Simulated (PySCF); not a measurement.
`[GaH2][CH]1CC1`, C₃H₇Ga: shieldings with and without spin–orbit coupling

Bonds (- single, = double, # triple, : aromatic): Ga1-C2 1.945 Å, C2-C3 1.519 Å, C3-C4 1.486 Å, C4-C2 1.520 Å. Ga1 carries H5, H6; C2 carries H7; C3 carries H8, H9; C4 carries H10, H11. H8, H11 are cis to Ga1 on the ring; H9, H10 are trans to Ga1 on the ring.

Calculated values (PySCF integrals, density fitting): GIAO shieldings, PBE0/pcJ-1 (dyall-v2z on Ga), no solvent, Gaussian nuclear model, structure from PBE0-D3(BJ)/def2-SVP.

Equivalent atoms are averaged.

Isotropic shieldings, non-relativistic:
| atoms | σ (ppm) |
| --- | --- |
| Ga1 | 1150 |
| C2 | 178.5 |
| C3/C4 | 181.1 |
| H5/H6 | 25.27 |
| H7 | 31.09 |
| H8/H11 | 30.73 |
| H9/H10 | 30.47 |

Q: Give the shieldings of the two-component calculation and the changes.

A: 
| atoms | place against the nearest atom past Zn | scalar change | spin change | σ, full (ppm) |
| --- | --- | --- | --- | --- |
| Ga1 | itself | -12 | +183 | 1321 |
| C2 | bonded | -1.7 | -1.3 | 175.5 |
| C3/C4 | 2 bonds away | -0.1 | +1.2 | 182.2 |
| H5/H6 | bonded | -0.21 | -1.58 | 23.48 |
| H7 | 2 bonds away | -0.10 | -0.06 | 30.94 |
| H8/H11 | 3 bonds away | -0.02 | -0.03 | 30.69 |
| H9/H10 | 3 bonds away | 0.00 | -0.03 | 30.44 |

Scalar change: spin-free X2C less non-relativistic. Spin change: spin–orbit X2C less spin-free X2C; at a heavy nucleus it also holds the spin-dependent field terms, which shield all compounds of the element alike (a few ppm at F already). Among H and C the largest spin change is at H5/H6 (bonded): deshielded by 1.58 ppm, so its chemical shift rises against a spin-free estimate.

Q: How much does spin–orbit coupling lower the total energy, and what happens to the HOMO–LUMO gap?

A: With screened-nuclear spin–orbit coupling the energy falls by 0.9 eV, nearly all of it in the cores of the heavy atoms; the gap stays at 6.32 eV.

Run times: 3 timed runs behind this (PBE0/pcJ-1 Ga:dyall-v2z NMR shielding; inputs of 11 atoms) took 35 s to 1.7 min of wall time each, on one thread of Arm Neoverse V1. The hosts were shared with other jobs.
